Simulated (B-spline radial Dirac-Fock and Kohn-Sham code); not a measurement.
Calculated with an atomic code on a B-spline grid, using ΔSCF Dirac-Fock with Breit, self-energy and vacuum polarisation, finite nucleus, configuration average. Free neutral atoms.

Question: Order these X-ray lines by photon energy, lowest first.
A. Pm Lβ15
B. Sn Lβ1
C. Ba Lγ3
D. Am Mα2
E. Pm Lβ3
F. Gd Lβ6

Answer: D (3431.7 eV), B (3663.8 eV), C (5805.8 eV), E (6072.8 eV), A (6329.0 eV), F (6854.3 eV).
